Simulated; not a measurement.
A set of 12 reactions (substitution), with CCSD(T)/CBS values in kJ/mol:

```tsv
reaction	ΔE
`C[C](F)(F)[GeH3]` + `N[SiH](S)Cl` → `CS[SiH](N)Cl` + `F[CH](F)[GeH3]`	43.8
`OC(O)(F)Cl` + HBr → `OC(F)(Cl)Br` + H₂O	33.6
`C[O][GaH][SeH]` + `NCF` → `CNCF` + `[OH][GaH][SeH]`	-30.6
`C[NH][GaH][CH2]F` + `NC=[Se]` → `CNC=[Se]` + `[NH2][GaH][CH2]F`	-25.9
`BC(=O)N=C` + NH₃ → `BC(N)=O` + `C=N`	-46.6
`C=CN([SiH3])C=O` + `C#CO` → `C#COC=C` + `O=CN[SiH3]`	13.7
`C=CCC#N` + `O=CO` → `C=COC=O` + `CC#N`	42.5
`CC1(C)C=N1` + `[Cl][Hf]([Cl])([Cl])[SeH]` → `C[Se][Hf]([Cl])([Cl])[Cl]` + `CC1C=N1`	20.0
`C=CBC[SiH3]` + HI → `[SiH3]CI` + `BC=C`	60.8
`CCSCc1ccccc1` + H₂S → `SCc1ccccc1` + `CCS`	11.7
`BC[SiH2]F` + `OCO` → `BCOCO` + `F[SiH3]`	109.4
`C[N](C)[InH2]` + `[OH][Ti]([OH])([F])[F]` → `C[O][Ti]([OH])([F])[F]` + `C[NH][InH2]`	12.9
```

Program: an electronic-structure code. Geometries: PBE0-D4/def2-TZVP. ΔE: electronic, gas phase. CBS: MP2 limit from def2 TZ/QZ plus the TZ coupled-cluster correction, frozen cores. This one scheme is used for every species. Functionals use def2-TZVPP. B3LYP here is the variant with VWN-RPA as its local correlation; programs differ in this. def2 core potentials past Kr. For Br, Ga, Ge, Hf, I, In, Se, Ti outer-core shells are correlated without core-valence functions, which leaves a few kJ/mol of doubt a bond. Scalar relativity is left out up to krypton. Each species was taken in one conformer, which may not be the lowest. Close contacts that the SMILES don't draw, and that count in the energies: O···B 1.66 Å in `BC(=O)N=C`; O···B 1.68 Å in `BC(N)=O`.

(1) Give the mean, mean absolute and largest difference (level minus CCSD(T)/CBS, kJ/mol) for: PBE-D4, r2SCAN-D4, PBE0-D4, ωB97M-V, PBE, PBE0, B3LYP, HF/def2-TZVPP, MP2/def2-TZVPP, SCS-MP2/def2-TZVPP, CCSD/def2-TZVPP, CCSD(T)/def2-TZVPP, SCS-MP2/def2-QZVPP, MP2/CBS(def2). (Estimate.)

The largest T1 diagnostic in the set is 0.023, for `[OH][Ti]([OH])([F])[F]` (customary mark 0.02).

CCSD(T)/CBS is a level of theory with its own doubt, and the functionals carry their triple-zeta basis error, so these figures describe this set and don't rank the functionals.

## Answers

(1) The program gave:
```json
{"level": "PBE-D4", "mean": "0.6", "mean absolute": "4.4", "largest": "12.6"}
{"level": "r2SCAN-D4", "mean": "1.7", "mean absolute": "4.3", "largest": "11.8"}
{"level": "PBE0-D4", "mean": "1.5", "mean absolute": "3.4", "largest": "11.2"}
{"level": "ωB97M-V", "mean": "0.7", "mean absolute": "3.1", "largest": "9.4"}
{"level": "PBE", "mean": "-0.7", "mean absolute": "5.1", "largest": "11.3"}
{"level": "PBE0", "mean": "0.3", "mean absolute": "4.2", "largest": "-9.9"}
{"level": "B3LYP", "mean": "-2.7", "mean absolute": "6.8", "largest": "-13.9"}
{"level": "HF/def2-TZVPP", "mean": "-3.0", "mean absolute": "11.7", "largest": "34.2"}
{"level": "MP2/def2-TZVPP", "mean": "0.7", "mean absolute": "2.3", "largest": "4.2"}
{"level": "SCS-MP2/def2-TZVPP", "mean": "-1.1", "mean absolute": "2.0", "largest": "-4.6"}
{"level": "CCSD/def2-TZVPP", "mean": "0.7", "mean absolute": "3.4", "largest": "12.9"}
{"level": "CCSD(T)/def2-TZVPP", "mean": "0.8", "mean absolute": "2.5", "largest": "8.7"}
{"level": "SCS-MP2/def2-QZVPP", "mean": "-1.5", "mean absolute": "1.8", "largest": "-4.8"}
{"level": "MP2/CBS(def2)", "mean": "-0.1", "mean absolute": "3.9", "largest": "-9.1"}
```

Wall-clock times of runs on species here (2 to 22 atoms): PBE-D4/def2-TZVPP single point (48 runs), 0.2 to 33 s each on 2 to 5 threads, plus one NVIDIA H100 GPU for 3 of the runs; r2SCAN-D4/def2-TZVPP single point (48 runs), 0.45 to 60 s each on 2 to 5 threads, plus one NVIDIA H100 GPU for 3 of the runs; wB97M-V/def2-TZVPP single point (48 runs), 0.55 s to 2.6 min each on 2 to 5 threads, plus one NVIDIA H100 GPU for 3 of the runs; CCSD(T)/def2-QZVPP single point (12 runs), 1.4 s to 8 min each on 2 to 4 threads, plus one NVIDIA H100 GPU for 2 of the runs; PBE0-D4/def2-TZVP relaxation (48 runs), 0.6 s to 4.8 min each on 2 to 5 threads, plus one NVIDIA H100 GPU for 5 of the runs; PBE0-D4/def2-TZVP vibrational analysis (35 runs), 0.8 s to 5.5 min each on 2 to 4 threads, plus one NVIDIA H100 GPU for 2 of the runs. They ran on various AMD EPYC, Arm Neoverse and Intel Xeon processors (where recorded). Some hosts and some GPUs were shared with other jobs. The program was a development build.
